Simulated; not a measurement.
Consider the ligand exchange at the Sb–C bond: `CB[CH2][SbH2]` + `CCN` → `CC[NH][SbH2]` + `CBC`.

Computed with an electronic-structure code on PBE0-D4/def2-TZVP structures; ΔE is electronic, products minus reactants. CCSD(T)/CBS adds triple-zeta CCSD(T) − MP2 to the extrapolated MP2 energy (def2 sets, frozen cores). DFT in def2-TZVPP. Elements past krypton have def2 core potentials. For Sb outer-core shells are correlated without core-valence functions, which leaves a few kJ/mol of doubt a bond. Each species was taken in one conformer, which may not be the lowest.

| level | ΔE (kJ/mol) |
| --- | --- |
| ωB97M-V | 22.9 |
| CCSD/def2-TZVPP | 25.2 |

Q: What does CCSD(T)/CBS give? (Estimate.)

A: Computed: +27.1 kJ/mol. The listed levels differ from it by -4.2, -1.9 kJ/mol.

Largest T1 diagnostic among the species: 0.013.

The D4 term adds +3.3 kJ/mol with B3LYP and +1.7 kJ/mol with PBE0; it sums over pairs of atoms, weighted by their polarisabilities, and B3LYP, whose exchange is more repulsive, gets the larger term. In def2-TZVPP, CCSD(T) changes the Hartree–Fock value by +18.1 kJ/mol (the triples alone add +2.6 kJ/mol) and MP2 changes it by +20.3 kJ/mol.

B3LYP here is the variant with VWN-RPA as its local correlation; programs differ in this.

CCSD(T)/CBS has its own doubt, a few kJ/mol and more with outer-core shells, so smaller differences from it don't rank the levels.

Wall-clock times of runs on species here (10 to 12 atoms): PBE0-D4/def2-TZVPP single point (4 runs), 1.2 to 3.4 s each; wB97M-V/def2-TZVPP single point (4 runs), 4.1 to 13 s each; PBE0-D4/def2-TZVP relaxation (4 runs), 7.5 to 46 s each; CCSD(T)/def2-TZVPP single point (4 runs), 19 s to 4.7 min each. They ran on 2 to 4 threads of Arm Neoverse V1 or Intel Xeon Platinum 8488C (where recorded). Some hosts were shared, and the program was a development build.
